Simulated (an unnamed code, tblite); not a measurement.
Removing an electron: Al(NHMe2)Et3 (C₈H₂₂AlN). Total charge 0; singlet. Geometry: PBE-D4/def2-SVP. The unnamed code, gas phase; energy differences of separate SCF runs; the oxidised species was run as a doublet alone.

Cartesian coordinates in Å:
```
Al 0.0303 -0.2075 -0.1812
N 0.5248 1.0697 1.4168
C 1.9808 1.2970 1.5088
C -0.0651 0.6382 2.6991
H 0.0762 1.9563 1.1386
H 2.3565 1.6700 0.5378
H 2.4820 0.3339 1.7262
H 2.2386 2.0232 2.3104
H 0.1618 1.3516 3.5211
H -1.1608 0.5414 2.5856
H 0.3431 -0.3554 2.9670
C 0.7531 0.8549 -1.7258
C 0.1867 0.3891 -3.0806
H 1.8664 0.7989 -1.7566
H 0.5232 1.9400 -1.5927
H 0.5697 0.9711 -3.9487
H 0.4308 -0.6767 -3.2831
H -0.9218 0.4654 -3.1096
C -1.9722 -0.1956 -0.0730
C -2.6156 1.2008 -0.1080
H -2.3404 -0.7678 0.8102
H -2.3379 -0.7838 -0.9471
H -3.7285 1.1858 -0.1332
H -2.3446 1.8159 0.7823
H -2.2862 1.7823 -0.9967
C 0.9596 -1.9194 0.2926
C 0.4580 -3.1120 -0.5463
H 0.8273 -2.1593 1.3750
H 2.0612 -1.8106 0.1546
H 0.9641 -4.0724 -0.3006
H -0.6325 -3.2804 -0.4074
H 0.6113 -2.9444 -1.6354
```

The xTB rows come from tblite. Correlated methods freeze 14 core orbitals.

Question: Estimate orbital energies and vertical ionisation energies at: GFN1-xTB; GFN2-xTB; PBE0-D4/def2-TZVP; B2PLYP/def2-TZVP.

Answer: 
| level | −HOMO (eV) | vertical IE (eV) | −LUMO (eV) | HOMO–LUMO gap (eV) |
| --- | --- | --- | --- | --- |
| GFN1-xTB | 10.04 | 12.44 | 4.41 | 5.64 |
| GFN2-xTB | 8.89 | 11.34 | 2.44 | 6.45 |
| PBE0-D4/def2-TZVP | 6.24 | 7.92 | -0.33 | 6.56 |
| B2PLYP/def2-TZVP | – | 8.03 | – | – |

Run but left out: PBE-D4/def2-TZVP (charge +1 doublet: an occupied level 0.25 eV above an empty one).  Raw xTB energy differences between charge states are shifted by several eV; the methods need an empirical correction for them.

Cost (inputs of 32 atoms), wall time on Arm Neoverse V1: PBE0-D4/def2-TZVP single point in the unnamed code (2 runs), 36 to 79 s each on 4 threads. The times give a sense of scale. The hosts were shared with other jobs. The unnamed code was a development build.
